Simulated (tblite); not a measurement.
Species: C2H4BN2P.
Numbering: `[N:1]#[C:2][BH-:3]([PH3+:4])[C:5]#[N:6]` (hydrogens: H7 on B3; H8, H9, H10 on P4)
Bond orders are those of one Lewis drawing.

Computed with GFN2-xTB (tblite), gas phase: L-BFGS steps from a force-field or distance-geometry start until the largest atomic force falls under 0.01 eV/Å.

Step 6: E = -430.4361 eV
```
atom  x, y, z in Å  |  force x, y, z in eV/Å
N1      2.5900   -0.4886   -1.0675   -0.026  -0.064  -0.101
C2      1.6732   -0.2044   -0.4411    0.208   0.066   0.083
B3      0.4970    0.2151    0.4777    0.139   0.027   0.093
P4     -0.9965   -0.7500   -0.1285   -0.087  -0.027  -0.061
C5      0.1374    1.7089    0.2838    0.121   0.292   0.107
N6     -0.0744    2.8323    0.1888   -0.079  -0.086  -0.058
H7      0.6567   -0.0920    1.6162    0.128   0.069   0.115
H8     -2.1750   -0.5261    0.5423   -0.163  -0.069  -0.043
H9     -0.9052   -2.1190   -0.0622   -0.121  -0.137  -0.062
H10    -1.3944   -0.5716   -1.4321   -0.119  -0.069  -0.074
```

Step 7: E = -430.4446 eV
```
atom  x, y, z in Å  |  force x, y, z in eV/Å
N1      2.5902   -0.4908   -1.0713   -0.063  -0.045  -0.065
C2      1.6785   -0.2025   -0.4385    0.217   0.046   0.053
B3      0.5031    0.2170    0.4817    0.051   0.069   0.044
P4     -0.9982   -0.7497   -0.1304   -0.001  -0.042   0.025
C5      0.1410    1.7147    0.2866    0.203  -0.207   0.142
N6     -0.0773    2.8331    0.1870   -0.147   0.307  -0.086
H7      0.6604   -0.0905    1.6202    0.118   0.065   0.103
H8     -2.1791   -0.5298    0.5388   -0.149  -0.058  -0.040
H9     -0.9108   -2.1216   -0.0649   -0.111  -0.084  -0.061
H10    -1.3988   -0.5752   -1.4318   -0.119  -0.051  -0.116
```

Step 8: E = -430.4601 eV
```
atom  x, y, z in Å  |  force x, y, z in eV/Å
N1      2.5898   -0.4974   -1.0823   -0.060  -0.022  -0.028
C2      1.6953   -0.1970   -0.4308    0.112   0.028   0.049
B3      0.5202    0.2239    0.4932   -0.082   0.112  -0.040
P4     -1.0001   -0.7487   -0.1333    0.091  -0.076   0.132
C5      0.1532    1.7280    0.2956    0.243  -0.643   0.154
N6     -0.0872    2.8384    0.1808   -0.175   0.542  -0.095
H7      0.6721   -0.0858    1.6332    0.089   0.062   0.043
H8     -2.1916   -0.5421    0.5269   -0.081  -0.021  -0.026
H9     -0.9294   -2.1275   -0.0741   -0.059   0.021  -0.043
H10    -1.4135   -0.5872   -1.4319   -0.078  -0.004  -0.146
```

Step 9: E = -430.4662 eV
```
atom  x, y, z in Å  |  force x, y, z in eV/Å
N1      2.5889   -0.5020   -1.0897   -0.063  -0.003   0.008
C2      1.7071   -0.1929   -0.4248    0.034   0.012   0.035
B3      0.5298    0.2293    0.4998   -0.088   0.080  -0.046
P4     -1.0007   -0.7496   -0.1336    0.070  -0.057   0.098
C5      0.1632    1.7345    0.3031    0.132  -0.389   0.089
N6     -0.0948    2.8422    0.1761   -0.085   0.229  -0.047
H7      0.6809   -0.0817    1.6416    0.065   0.061  -0.010
H8     -2.2005   -0.5498    0.5193   -0.020  -0.003  -0.022
H9     -0.9415   -2.1310   -0.0803   -0.021   0.054  -0.025
H10    -1.4236   -0.5944   -1.4341   -0.023   0.015  -0.081
```

Question: Estimate the geometry and energy of step 10. (The exact step hangs on the optimiser's Hessian estimate; all steps are aligned on step 9, rigid shifts and turns removed.)

Answer: E = -430.4677 eV, largest force 0.115 eV/Å
```
atom  x, y, z in Å  |  force x, y, z in eV/Å
N1      2.5878   -0.5035   -1.0921   -0.046  -0.002   0.012
C2      1.7112   -0.1913   -0.4220   -0.016   0.011   0.033
B3      0.5316    0.2318    0.5012   -0.048   0.020  -0.020
P4     -1.0007   -0.7510   -0.1328    0.032  -0.011   0.033
C5      0.1676    1.7352    0.3066    0.032  -0.106   0.031
N6     -0.0976    2.8426    0.1742   -0.014  -0.018  -0.008
H7      0.6848   -0.0792    1.6439    0.051   0.058  -0.029
H8     -2.2038   -0.5520    0.5170    0.006  -0.001  -0.022
H9     -0.9452   -2.1318   -0.0825   -0.008   0.036  -0.016
H10    -1.4268   -0.5962   -1.4362    0.010   0.013  -0.012
```

The energy changes by -0.0015 eV. The first-order estimate −F·Δx gives -0.0023 eV and the mean of the old and new forces, exact on a quadratic surface, -0.0014 eV. The step makes an angle of 72° with the force vector and moves no atom by more than 0.006 Å.

The cost below is that of the whole relaxation. The run took 0.48 s on one thread of an Intel Xeon at 2.50 GHz, shared host with 64 logical CPUs at a one-minute load of 62.
